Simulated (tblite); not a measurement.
C₆H₁₀B (doublet state).
Numbering: `[BH:1][C@@H:2]1[CH2:3][C@@H:4]1[CH:5]1[CH2:6][CH2:7]1` (hydrogens: H8 on B1; H9 on C2; H10, H11 on C3; H12 on C4; H13 on C5; H14, H15 on C6; H16, H17 on C7)

Computed with GFN2-xTB (tblite), gas phase: L-BFGS steps from a force-field or distance-geometry start until the largest atomic force falls under 0.01 eV/Å.

The end geometry, which sets the zero of energy:
```
atom  x, y, z in Å
B1      2.3779    0.9541   -0.1165
C2      1.8258   -0.4141    0.2535
C3      1.1087   -1.2652   -0.7965
C4      0.3162   -0.7021    0.3218
C5     -0.6839    0.3768    0.0828
C6     -1.2798    1.1021    1.2551
C7     -2.1184    0.1484    0.4612
H8      1.9606    1.6984   -0.9102
H9      2.3731   -1.0242    0.9703
H10     1.3251   -2.3234   -0.8154
H11     0.9756   -0.8302   -1.7762
H12     0.0227   -1.3839    1.1134
H13    -0.4990    0.9599   -0.8103
H14    -0.9673    0.8022    2.2441
H15    -1.4735    2.1598    1.1639
H16    -2.8895    0.5496   -0.1784
H17    -2.3812   -0.7961    0.9139
```

**Question.** These geometries come from the run, each turned onto the end geometry. Order them by energy, lowest first.
A.
```
atom  x, y, z in Å
B1      2.2783    0.9314   -0.3345
C2      1.8037   -0.4439    0.1339
C3      1.0772   -1.3497   -0.8105
C4      0.3159   -0.7228    0.3142
C5     -0.6811    0.3285    0.0116
C6     -1.2143    1.1550    1.1385
C7     -2.0936    0.1491    0.4795
H8      1.8944    1.9668    0.0147
H9      2.4664   -0.9745    0.8170
H10     1.2811   -2.4047   -0.7708
H11     0.8699   -0.9552   -1.7908
H12     0.0483   -1.3916    1.1147
H13    -0.5625    0.8410   -0.9241
H14    -0.8452    0.9180    2.1225
H15    -1.4333    2.1966    0.9665
H16    -2.8981    0.5190   -0.1331
H17    -2.3140   -0.7508    1.0274
```
B.
```
atom  x, y, z in Å
B1      2.4602    0.8815   -0.2067
C2      1.8305   -0.4332    0.2294
C3      1.0806   -1.2706   -0.8055
C4      0.3164   -0.7011    0.3302
C5     -0.6906    0.3638    0.0722
C6     -1.2803    1.1357    1.2143
C7     -2.1174    0.1310    0.4810
H8      1.9486    1.8521   -0.6040
H9      2.3874   -1.0615    0.9243
H10     1.2844   -2.3307   -0.8309
H11     0.9344   -0.8301   -1.7815
H12     0.0315   -1.3846    1.1216
H13    -0.5145    0.9088   -0.8462
H14    -0.9501    0.8965    2.2127
H15    -1.4806    2.1840    1.0585
H16    -2.9116    0.4772   -0.1640
H17    -2.3358   -0.8068    0.9713
```
C.
```
atom  x, y, z in Å
B1      2.4354    0.9095   -0.1276
C2      1.8401   -0.4376    0.2467
C3      1.0957   -1.2597   -0.8064
C4      0.3234   -0.6926    0.3244
C5     -0.6805    0.3844    0.0838
C6     -1.2934    1.1289    1.2363
C7     -2.1091    0.1307    0.4741
H8      1.9645    1.7345   -0.8016
H9      2.3787   -1.0770    0.9457
H10     1.3037   -2.3188   -0.8537
H11     0.9587   -0.8073   -1.7772
H12     0.0286   -1.3705    1.1177
H13    -0.5129    0.9521   -0.8238
H14    -0.9833    0.8751    2.2386
H15    -1.5223    2.1758    1.1089
H16    -2.8942    0.4882   -0.1746
H17    -2.3402   -0.8037    0.9652
```
D.
```
atom  x, y, z in Å
B1      2.4112    0.9347   -0.1033
C2      1.8387   -0.4287    0.2492
C3      1.1007   -1.2526   -0.8068
C4      0.3247   -0.6956    0.3268
C5     -0.6820    0.3791    0.0927
C6     -1.2945    1.1218    1.2455
C7     -2.1145    0.1348    0.4718
H8      1.9864    1.7001   -0.8703
H9      2.3787   -1.0594    0.9539
H10     1.2966   -2.3137   -0.8427
H11     0.9677   -0.8011   -1.7793
H12     0.0360   -1.3845    1.1141
H13    -0.5117    0.9496   -0.8110
H14    -0.9826    0.8536    2.2436
H15    -1.5082    2.1736    1.1247
H16    -2.8923    0.5032   -0.1801
H17    -2.3619   -0.8028    0.9476
```
E.
```
atom  x, y, z in Å
B1      2.4077    0.9189   -0.2674
C2      1.8103   -0.4219    0.1508
C3      1.0792   -1.3316   -0.8220
C4      0.3158   -0.7381    0.3152
C5     -0.7020    0.3151    0.0443
C6     -1.2467    1.1435    1.1716
C7     -2.1255    0.1414    0.4897
H8      1.9821    2.0009   -0.2194
H9      2.4267   -0.9824    0.8538
H10     1.3013   -2.3898   -0.8199
H11     0.8785   -0.9392   -1.8096
H12     0.0647   -1.3967    1.1396
H13    -0.5528    0.8247   -0.9004
H14    -0.9066    0.9216    2.1706
H15    -1.4329    2.1919    1.0020
H16    -2.9104    0.5047   -0.1560
H17    -2.3962   -0.7508    1.0336
```

**Answer.** D (0.003 eV), C (0.007 eV), B (0.024 eV), E (0.055 eV), A (0.117 eV).

In the order of the answer:

```csv
step,E above end (eV),largest force (eV/Å),rms force component (eV/Å),rms distance from end (Å),rms bond change (Å),bond most changed (Å)
60,0.003,0.04,0.015,0.034,0.001,B1–H8 -0.002
53,0.007,0.06,0.020,0.053,0.001,C2–C4 +0.002
45,0.024,0.13,0.040,0.105,0.001,C2–C4 +0.003
35,0.055,0.07,0.023,0.214,0.004,C3–C4 +0.011
4,0.117,0.45,0.163,0.272,0.011,C2–C3 -0.033
```

What follows is the cost of the whole relaxation. On one thread, Arm Neoverse V1 (aarch64), shared host with 32 logical CPUs at a one-minute load of 19, this took 0.51 s.
